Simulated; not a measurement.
All-electron atom: Hs2+ in [Rn] 5f14 6d5 7s1.

Method: Dirac Kohn-Sham, LDA (Slater exchange, Perdew-Zunger correlation), spin-unpolarised, spherical densities, finite nucleus; open shells fill j = l - 1/2 first; Fermi nuclear charge, rms radius 5.97 fm (estimated from 0.836 A^(1/3) + 0.57 fm); computed with a radial shooting solver on a logarithmic mesh with Libxc functionals.

Energy parts (Ry):
| part | energy |
|---|---|
| total | -85679.5784 |
| kinetic | 117574.4832 |
| electron-nucleus | -232814.3289 |
| Hartree | 30823.2530 |
| exchange-correlation | -1262.9856 |

Orbitals (lengths in bohr, moments of r in powers of bohr; r(90%) holds 90 % of the orbital's charge):
orbital  occ.  eigenvalue (Ry)  r(90%)      <r^2>  small-component weight
1s1/2       2        -12742.38  0.0199  0.0001603                1.87e-01
2s1/2       2        -2544.363  0.0695   0.002292                4.58e-02
2p1/2       2        -2475.358  0.0590   0.001499                4.64e-02
2p3/2       4        -1826.924  0.0759   0.002648                3.59e-02
3s1/2       2        -675.1125   0.169    0.01505                1.60e-02
3p1/2       2        -641.6205   0.161    0.01320                1.61e-02
3p3/2       4        -486.1883   0.193    0.01918                1.30e-02
3d3/2       4        -433.3422   0.171    0.01409                1.29e-02
3d5/2       6        -405.5463   0.179    0.01562                1.22e-02
4s1/2       2        -189.2198   0.351    0.06790                6.18e-03
4p1/2       2        -173.0422   0.349    0.06612                6.11e-03
4p3/2       4        -129.4112   0.407    0.09067                4.91e-03
4d3/2       4        -104.0278   0.405    0.08666                4.68e-03
4d5/2       6        -96.70991   0.421    0.09379                4.43e-03
4f5/2       6        -63.28830   0.405    0.08154                4.08e-03
4f7/2       8        -61.16894   0.412    0.08470                3.97e-03
5s1/2       2        -47.91763   0.687     0.2666                2.29e-03
5p1/2       2        -40.84171   0.706     0.2786                2.18e-03
5p3/2       4        -28.68081   0.826     0.3809                1.70e-03
5d3/2       4        -18.34109   0.900     0.4395                1.46e-03
5d5/2       6        -16.58704   0.938     0.4780                1.36e-03
5f5/2       6         -4.66492    1.21     0.7401                9.13e-04
5f7/2       8         -4.33397    1.25     0.7805                8.73e-04
6s1/2       2         -9.01362    1.45      1.179                6.24e-04
6p1/2       2         -6.63064    1.59      1.384                5.33e-04
6p3/2       4         -4.37417    1.95      2.069                3.58e-04
6d3/2       4         -1.78108    2.76      3.880                1.88e-04
6d5/2       1         -1.61619    2.94      4.400                1.65e-04
6f5/2       0         -0.34073    8.60      36.34                1.41e-05
6f7/2       0         -0.33891    8.67      36.98                1.40e-05
7s1/2       1         -1.75323    3.58      7.000                1.04e-04
7p1/2       0         -1.24792    4.21      9.601                7.50e-05
7p3/2       0         -0.97704    5.03      13.79                5.44e-05
7d3/2       0         -0.49979    7.55      30.51                2.88e-05
7d5/2       0         -0.47795    7.87      33.19                2.73e-05

The highest occupied level is 6d5/2 at -21.989 eV. The electron density at the nucleus is 2.448e+07 e/bohr^3.

The calculation behind this took 0.21 s (wall time) on one thread of Arm Neoverse V2. The host was shared with other jobs, which can slow a run.
